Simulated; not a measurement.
Values are calculated unless marked as measured or tabulated.
Dispersion coefficients C6 (hartree bohr^6) between ground-configuration atoms and ions, from the Casimir-Polder integral (3/pi) of alpha_A(iw) alpha_B(iw). Code: a radial shooting solver on a logarithmic mesh with Libxc functionals. Model: non-relativistic Kohn-Sham, LB94 model potential, spin-polarised, spherical densities, point nucleus; open shells are filled with parallel spins first (spin-orbit coupling, left out, can overturn this in heavy ions). Response by self-consistent Sternheimer equations with the Hartree and adiabatic LDA kernel. For heavy and open-shell atoms this level of theory can miss by tens of per cent.

\begin{tabular}{lrrrrrrr}
C6 & Tc & Se3+ & Br3+ & N & I2+ & K2+ & Ti \\ \hline
Tc & 724.1 &  &  &  &  &  &  \\
Se3+ & 109.7 & 21.44 &  &  &  &  &  \\
Br3+ & 108.8 & 21.82 & 22.29 &  &  &  &  \\
N & 121.3 & 22.72 & 23.03 & 24.35 &  &  &  \\
I2+ & 241.1 & 46.04 & 46.75 & 49.06 & 99.15 &  &  \\
K2+ & 80.64 & 17.03 & 17.51 & 17.82 & 36.30 & 13.99 &  \\
Ti & 780.6 & 110.0 & 108.3 & 123.0 & 243.4 & 78.86 & 856.6 \\
\end{tabular}

Static polarisabilities (bohr^3): Tc ([Kr] 4d5 5s2) 68.34, Se3+ ([Ar] 3d10 4s2 4p1) 6.246, Br3+ ([Ar] 3d10 4s2 4p2) 5.946, N ([He] 2s2 2p3) 7.373, I2+ ([Kr] 4d10 5s2 5p3) 14.21, K2+ ([Ne] 3s2 3p5) 4.063, Ti ([Ar] 3d2 4s2) 82.87. The combination rule 2 Ca Cb / ((alpha_b/alpha_a) Ca + (alpha_a/alpha_b) Cb) gives 234.3 for Ti-I2+, against 243.4 from the integral.

Timing: 7 timed runs behind this took 0.44 to 2.3 s of wall time each (median 1.5 s), on one thread (processor not recorded).
